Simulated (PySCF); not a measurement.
Geometry:
```csv
atom,x (Å),y (Å),z (Å)
Pd1,0.960,0.966,-0.040
H2,2.456,1.248,0.262
H3,1.218,2.450,-0.409
S4,-1.390,0.888,-0.661
C5,-1.924,2.576,-1.002
C6,-2.277,0.571,0.880
H7,-1.656,3.237,-0.167
H8,-3.007,2.603,-1.196
H9,-1.378,2.900,-1.897
H10,-2.001,1.310,1.645
H11,-3.363,0.580,0.709
H12,-1.969,-0.426,1.225
S13,0.925,-1.356,0.681
C14,2.627,-1.873,0.966
C15,0.541,-2.312,-0.802
H16,3.249,-1.641,0.092
H17,2.666,-2.947,1.204
H18,2.990,-1.290,1.822
H19,1.244,-2.072,-1.612
H20,0.561,-3.390,-0.582
H21,-0.472,-2.022,-1.116
```

PySCF calculation with shielding tensors at KT2/pcSseg-1 (def2-TZVP on Pd) (GIAO) and PBE0-D3(BJ)/def2-SVP geometry; one averaged value for each set of equivalent atoms, scalar relativity only through the core potential, one conformer, in vacuum.

References, each an isolated molecule treated in the same way: 13C and 1H vs TMS; 33S against CS2.

```csv
atoms,nucleus,count,δ (ppm)
S4/S13,33S,2,-35
H7/H8/H9/H10/H11/H12/H16/H17/H18/H19/H20/H21,1H,12,?
C5/C6/C14/C15,13C,4,29.5
H2/H3,1H,2,?
```

Task: Complete the table.

Result: 
- H7/H8/H9/H10/H11/H12/H16/H17/H18/H19/H20/H21: 2.22 ppm, hydrogen on a carbon bonded to S
- H2/H3: -3.32 ppm, hydrogen on a Pd bonded to 2 S

Pd is described by an effective core potential, so it has no shielding of its own here; spin–orbit effects on the atoms bonded to it, which can be large, are absent, and the values of these neighbours are rough. Shifts are as computed, not scaled to solution data. Of 1211 compounds with measured shifts, 218 miss one by over three times the rms of a fit or turn the order of signals round; such compounds aren't used in these exercises.

Time and hardware: the KT2/pcSseg-1 Pd:def2-TZVP NMR shielding run behind this (21 atoms in its input) took 1.7 min of wall time on one thread (processor not recorded).
